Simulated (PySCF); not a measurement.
C4H5 (SMILES [CH]=CC=C), doublet, at a GFN2-xTB geometry; R2SCAN/def2-SVP (PySCF).

This input is right and runs as meant.

PySCF was given this input:
```python
from pyscf import gto, scf, dft

mol = gto.Mole()
mol.atom = '''
    C    -1.45006822   -1.07167082   -0.63158736
    C    -0.25920185   -0.56808578   -0.50436756
    C     0.13180099    0.47529935    0.45030056
    C     1.36582743    0.95156397    0.53475037
    H    -2.41592108   -0.96137587   -0.19544851
    H     0.55153888   -0.91673113   -1.13669287
    H    -0.65429776    0.84357236    1.09483111
    H     2.15903411    0.59378581   -0.10123445
    H     1.62949575    1.71810851    1.24396860
'''
mol.basis = 'def2-svp'
mol.spin = 1
mol.verbose = 4
mol.build()

mf = dft.UKS(mol)
mf.xc = 'r2scan'
mf.kernel()
```

It converges to -155.08827 Eh.

Edit:
```diff
 mol.spin = 1
+mol.charge = 1
 mol.build()
```

Predict the outcome of the edited job.

The charge was typed as 1. The program stops before any SCF cycle: `RuntimeError: Electron number 28 and spin 1 are not consistent`.

Edit:
```diff
+H     1.62949575    1.71810851    1.24396860
 '''
```

What does the program do after this edit?

The line of atom 9 was pasted twice. The program stops before any SCF cycle: `RuntimeError: Electron number 30 and spin 1 are not consistent`.

Edit:
```diff
 mol.spin = 1
+mol.unit = 'Bohr'
 mol.build()
```

What happens when this is run?

unit='Bohr' was typed over coordinates in ångström. The run ends without an error, but with the wrong result: -146.69869 Eh against -155.08827 Eh for the correct input (8.39 Eh). Signs: nuclear repulsion 184.12 Eh in place of 97.43 Eh; <S^2> 0.75 in place of 0.78.

Edit:
```diff
 mf.xc = 'r2scan'
+mf.disp = 'd3-bj'
 mf.kernel()
```

What happens when this is run?

The dispersion key is misspelt. The program stops before any SCF cycle: `ValueError: Unknown dispersion version d3-bj.`.
